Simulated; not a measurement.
Reactions of H₄SSiTe, SMILES `S[SiH2][TeH]`.

Gas-phase electronic energies from the program, PBE0-D4/def2-TZVP geometries. CBS: MP2 limit from def2 TZ/QZ plus the TZ coupled-cluster correction, frozen cores. This one scheme is used for every species. def2 core potentials past Kr. For Ge, Sn, Te outer-core shells are correlated without core-valence functions, which leaves a few kJ/mol of doubt a bond. Scalar relativity is left out up to krypton. One conformer a species, not always the lowest.

(1) Order these by ΔE at CCSD(T)/CBS, lowest first. (Best estimate.)
A. `S[SiH2][TeH]` + `COB(N)O` → `CO[SiH2]S` + `NB(O)[TeH]`
B. `S[SiH2][TeH]` + `CBC([SiH3])Cl` → `[SiH3]C(Cl)[TeH]` + `CB[SiH2]S`
C. `S[SiH2][TeH]` + `FC([SiH3])CCl` → `ClC[SiH2][TeH]` + `FC([SiH3])S`
D. `S[SiH2][TeH]` + `CCN` → `CC[SiH2][TeH]` + `NS`
E. `S[SiH2][TeH]` + `C[CH](C)[AlH][OH]` → `O[SiH2][TeH]` + `C[CH](C)[AlH][SH]`
F. `S[SiH2][TeH]` + `[SnH4]` → `S[SiH2][SnH3]` + H₂Te
G. `S[SiH2][TeH]` + `C[SiH2][GeH3]` → `C[SiH2][TeH]` + `S[SiH2][GeH3]`
H. `S[SiH2][TeH]` + HCl → `S[SiH2]Cl` + H₂Te

Largest T1 diagnostic: 0.013, for `[SnH4]`.

## Answers

(1) H (-34.1 kJ/mol), E (-14.7 kJ/mol), G (-2.3 kJ/mol), F (+33.6 kJ/mol), A (+48.7 kJ/mol), C (+70.7 kJ/mol), D (+91.5 kJ/mol), B (+132.6 kJ/mol).

Wall times of runs on species here: PBE0-D4/def2-TZVP vibrational analysis (19 runs), 1.5 s to 4.6 min each. They ran on 2 to 4 threads of various AMD EPYC and Arm Neoverse processors (where recorded), plus one NVIDIA H100 GPU for one of the runs. Some shared hosts and GPUs; development build.
